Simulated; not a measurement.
`C[Si](S)(Cl)Cl` + HI → `C[Si](Cl)(Cl)I` + H₂S at 700 K and 1 bar (ligand exchange at the Si–S bond).

Isolated molecules relaxed with PBE0-D4/def2-TZVP; ΔE leaves out vibrations. CCSD(T)/CBS is the MP2 limit (def2-TZVPP, def2-QZVPP) plus CCSD(T) − MP2 in def2-TZVPP, frozen cores. This one scheme is used for every species. Elements past krypton have def2 core potentials. For I outer-core shells are correlated without core-valence functions, which leaves a few kJ/mol of doubt a bond. Each species was taken in one conformer, which may not be the lowest.

```
         species  CCSD(T)/CBS energy (Eh)  H − E (kJ/mol)  S (J/(mol·K))
`C[Si](S)(Cl)Cl`              -1647.02782           212.1          488.3
              HI               -298.03592            34.6          231.7
`C[Si](Cl)(Cl)I`              -1546.10079           182.7          485.2
             H₂S               -398.97279            64.8          236.9
```

H − E and S are ideal-gas, rigid-rotor, harmonic terms from PBE0-D4/def2-TZVP, for one conformer and one mirror image of each species. 1 Eh = 2625.50 kJ/mol, R = 8.31446 J/(mol·K).

Question: By hand: ΔE, ΔH, ΔS and ΔG.

Answer: ΔE = (-1546.10079) + (-398.97279) − (-1647.02782) − (-298.03592) = -0.00984 Eh = -25.8 kJ/mol. Δ(H − E) = 182.7 + 64.8 − 212.1 − 34.6 = 0.8, so ΔH = -25.0 kJ/mol. ΔS = 485.2 + 236.9 − 488.3 − 231.7 = 2.1 J/(mol·K). ΔG = -25.0 − 700 × (2.1)/1000 = -26.5 kJ/mol.

Question: By hand: the equilibrium constant, and the temperature at which ΔG would vanish if ΔH and ΔS stayed fixed.

Answer: log₁₀ K = −ΔG/(RT ln 10) = 2.0. ΔH and −TΔS have one sign here, so there is no such temperature.

The number of gas molecules stays the same, so ΔS is small and ΔH decides. A doubt of 5 kJ/mol in ΔE shifts log₁₀ K by 0.4 here. Other conformers and mirror images would add mixing entropy, several J/(mol·K) or more a flexible species. These are equilibria of isolated gas molecules and say nothing of rates. Largest T1 diagnostic: 0.010 (customary marks: 0.02 for closed shells, 0.045 for open ones).

ΔS is within the doubt of such terms, so its sign, and with it that verdict, could turn.

Wall times of runs on species here (2 to 9 atoms): PBE0-D4/def2-TZVPP single point (4 runs), 0.25 to 3.8 s each on 2 to 4 threads; CCSD(T)/def2-QZVPP single point (2 runs), 2.6 to 8 s each on 2 threads; PBE0-D4/def2-TZVP relaxation (4 runs), 0.6 to 32 s each on 2 to 4 threads; MP2/def2-QZVPP single point (2 runs), 13 to 21 s each on 4 threads; CCSD(T)/def2-TZVPP single point (4 runs), 0.3 s to 2.2 min each on 2 to 4 threads; PBE0-D4/def2-TZVP vibrational analysis (4 runs), 2.9 s to 2.3 min each on 2 to 4 threads. They ran on Arm Neoverse V2 or Intel Xeon Platinum 8581C (where recorded). Some hosts were shared, so the times are rough. The program was a development build.
